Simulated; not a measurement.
All-electron atom: Cs in [Kr] 4d10 5s1 5p6 6s1 6p1 (not the ground configuration). Calculated with a radial shooting solver on a logarithmic mesh with Libxc functionals: scalar-relativistic Kohn-Sham, BLYP, spin-unpolarised, spherical densities, finite nucleus; Fermi nuclear charge, rms radius 4.8041 fm.

Local quantities along the radius. ELF = 1/(1 + alpha^2) is the electron localisation function; alpha = (tau - tau_W)/tau_unif compares the Pauli kinetic energy density with that of the uniform gas; 4 pi r^2 rho is in e/bohr. tau is taken from the large components.

r (bohr)	ELF	alpha	4 pi r^2 rho
0.001729	0.999	0.02459	5.664
0.002381	0.999	0.02648	9.472
0.003253	0.999	0.02987	15.23
0.00448	0.999	0.03601	23.91
0.006169	0.998	0.04711	35.67
0.008496	0.995	0.06852	49.67
0.0117	0.987	0.1142	63.07
0.01611	0.952	0.2245	71.12
0.02219	0.791	0.5139	70.23
0.03056	0.439	1.132	64.02
0.04174	0.329	1.427	64.93
0.05749	0.569	0.8703	80.43
0.07917	0.749	0.5783	93.53
0.109	0.582	0.8468	81.71
0.1501	0.326	1.437	67.25
0.2068	0.614	0.7927	77.43
0.2847	0.752	0.5748	69.07
0.3921	0.292	1.555	34.22
0.5357	0.415	1.187	28.39
0.7377	0.770	0.5460	29.57
1.016	0.464	1.074	14.85
1.399	0.287	1.577	6.991
1.927	0.693	0.6659	4.720
2.653	0.432	1.146	1.950
3.654	0.079	3.425	0.6646
5.032	0.377	1.286	0.4402
6.874	0.400	1.225	0.2398
9.467	0.120	2.708	0.06652
13.04	0.013	8.838	0.008495
17.95	0.000	51.97	0.0004045

On this mesh the ELF has minima near r = 0.042, 0.15, 0.46, 1.2, 3.7 bohr, which separate the shells, and maxima near 0.079 (0.75), 0.28 (0.75), 0.74 (0.77), 1.9 (0.69), 5.9 (0.48).

Timing: the run behind this took 0.19 s of wall time on one thread of Arm Neoverse N1. The host was shared, so the time is rough.
